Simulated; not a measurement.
Nb, configuration [Ar] 3d10 4s2 4p4 4d4 5s1 6s2 (not the ground configuration). Method: Dirac Kohn-Sham, PBE, spin-unpolarised, spherical densities, finite nucleus; open shells fill j = l - 1/2 first; Fermi nuclear charge, rms radius 4.324 fm; computed with a radial shooting solver on a logarithmic mesh with Libxc functionals.

Normalised radial functions P(r) = r R(r) (large component), r in bohr:

r          3d5/2    4s1/2    5p1/2
0.002288  0.0000   0.0682   0.0011
0.003668  0.0001   0.1008   0.0022
0.005833  0.0003   0.1424   0.0046
0.009352  0.0011   0.1895   0.0098
0.01487   0.0041   0.2236   0.0205
0.02384   0.0150   0.2071   0.0410
0.03792   0.0502   0.0864   0.0732
0.0608    0.1551  -0.1588   0.1087
0.09669   0.4068  -0.3698   0.1077
0.155     0.8758  -0.2001   0.0118
0.2465    1.3883   0.3826  -0.1440
0.3953    1.4854   0.5065  -0.1418
0.6286    0.9455  -0.4055   0.1331
1.008     0.2951  -1.0913   0.2904
1.603     0.0347  -0.6338  -0.0757
2.57      0.0009  -0.1096  -0.5491
4.087     0.0000  -0.0043  -0.4986
6.552     0.0000  0.0000  -0.1830
10.42     0.0000  0.0000  -0.0209
16.71     0.0000  0.0000  -0.0004

3d5/2: eigenvalue -214.22 eV, 0 radial nodes, <r> = 0.434 bohr, 90 % of the charge inside 0.695 bohr. 4s1/2: eigenvalue -74.768 eV, 3 radial nodes at r = 0.0458, 0.185, 0.530 bohr, <r> = 1.14 bohr, 90 % of the charge inside 1.65 bohr. 5p1/2 (empty): eigenvalue -6.294 eV, 3 radial nodes at r = 0.161, 0.519, 1.50 bohr, <r> = 3.63 bohr, 90 % of the charge inside 5.41 bohr.

Run time: the calculation behind this took 0.14 s (wall time) on one thread (processor not recorded).
